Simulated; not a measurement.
Q: Calculated with a radial shooting solver on a logarithmic mesh with Libxc functionals: non-relativistic Kohn-Sham, LDA (Slater exchange, VWN5 correlation), spin-polarised, spherical densities, point nucleus. Response by self-consistent Sternheimer equations with the Hartree and adiabatic LDA kernel. For heavy and open-shell atoms this level of theory can miss by tens of per cent. Estimate the static dipole polarisabilities of Fr7+ ([Hg]) and Tl+ ([Hg]) and the C6 coefficients of the three pairs.

A: alpha = 5.711 and 29.36 bohr^3; C6 = 22.11 (Fr7+-Fr7+), 67.25 (Fr7+-Tl+), 233.7 (Tl+-Tl+) hartree bohr^6.

Run times: of two timed runs behind this, the shorter needed 1.9 s of wall time and the longer 2 s, on one thread (processor not recorded).
